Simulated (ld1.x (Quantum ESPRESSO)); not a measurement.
# Scattering properties, ultrasoft potential for beryllium

Be (Z = 4), ultrasoft, made with ld1.x (Quantum ESPRESSO) 7.5 (LDA (PZ), scalar-relativistic). Core [He], reference 2s1.5 2p0 (charge +0.5). Waves: 2s (bound): rcut 1.20, rcutus 1.45 bohr; 2s channel at 0.3 Ry: rcut 1.20, rcutus 1.45 bohr; 2p (bound, empty): rcut 4.30, rcutus 4.65 bohr; 2p channel at 4.95 Ry: rcut 4.30, rcutus 4.65 bohr. Local part: all-electron potential smoothed inside 1.20 bohr (lloc = -1). Core correction: a·sin(br)/r model core, default radius (core density twice the valence density). Augmentation charge: PSQ, radius 1.30 bohr.

The phase is arctan(r·u′/u) with u = r·R(r), unwrapped; energies in Ry, scanned from -3 to 5 Ry. A pole is an energy at which the radial function vanishes at the test radius. The pseudo phase is shifted by a multiple of π to meet the all-electron one at the reference energy, and phase errors are pseudo minus all-electron; the curves can meet again beyond the range given. Levels narrower than the energy grid can be missing from the lists of poles.

```csv
channel,radius (bohr),reference energy (Ry),"poles, all-electron","poles, pseudo",unbroken range about the reference energy with phases within 0.05 rad,phase error 1 Ry above the reference energy (rad)
s,5.05,-0.70,"-0.66, 0.81, 3.10","-0.66, 0.81, 1.76, 3.15",below 1.6,+0.000
p,5.05,-0.42,"-0.36, 0.89, 2.93","-0.35, 1.84",below -0.1,+0.491
```

Phases in the p channel:

```tsv
E (Ry)	all-electron	pseudo
-3.00	1.451	1.451
-2.52	1.439	1.438
-2.04	1.422	1.421
-1.56	1.395	1.395
-1.08	1.346	1.346
-0.60	1.125	1.132
-0.12	-1.899	-1.851
0.36	-4.183	-2.926
0.84	-4.695	-4.449
1.32	-4.867	-4.635
1.80	-6.169	-4.708
2.28	-7.706	-4.757
2.76	-7.828	-4.808
3.24	-7.896	-4.892
3.72	-7.992	-5.198
4.20	-8.732	-7.335
4.68	-10.808	-7.702
```

The calculation behind this needed 0.56 s of wall time on one thread (processor not recorded).
